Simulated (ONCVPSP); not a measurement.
Pseudopotential generation for Cl (Z = 17): ONCV, LDA (Perdew-Wang 92), scalar-relativistic.

```json
{
 "Element": "Cl (Z = 17)",
 "Generator": "ONCVPSP 4.0.1",
 "Type": "optimised norm-conserving Vanderbilt (ONCV)",
 "Functional": "LDA (Perdew-Wang 92)",
 "Relativity": "scalar-relativistic",
 "Frozen core": "[Ne]",
 "Valence charge": "7",
 "Reference configuration": "3s2 3p3 (charge +2)",
 "Partial waves": "3s: rc 1.35 bohr, ncon 4, nbas 7, qcut 5.3 1/bohr, 3 projectors, debl 2 Ha; 3p: rc 0.95 bohr, ncon 4, nbas 9, qcut 10.1 1/bohr, 2 projectors, debl 3 Ha; d scattering state at 0.03 Ha: rc 1.45 bohr, ncon 4, nbas 6, qcut 7 1/bohr, 2 projectors, debl 2.5 Ha",
 "Local potential": "polynomial inside 0.70 bohr (lpopt 1, dvloc0 0 Ha)",
 "Core correction": "Teter function, fcfact 4.25, rcfact 1"
}
```

All-electron outer shells of the reference configuration (LDA (PZ), scalar-relativistic, ld1.x):

| shell | level (eV) | outermost node (bohr) | outermost maximum (bohr) |
| --- | --- | --- | --- |
| 2s | -279.56 | 0.12 | 0.36 |
| 2p | -219.56 | – | 0.30 |
| 3s | -44.87 | 0.55 | 1.24 |
| 3p | -31.77 | 0.53 | 1.34 |

Problem. Does the generator finish with these settings?

Solution. No. ONCVPSP 4.0.1 stopped with "test_data: must have ncon+3 <= nbas <= ncon+5, l= 2": the input breaks a rule of the program on the basis size: nbas must lie between ncon + 3 and ncon + 5.

The ONCVPSP run behind this lasted 0.01 s of wall time on one thread (processor not recorded).
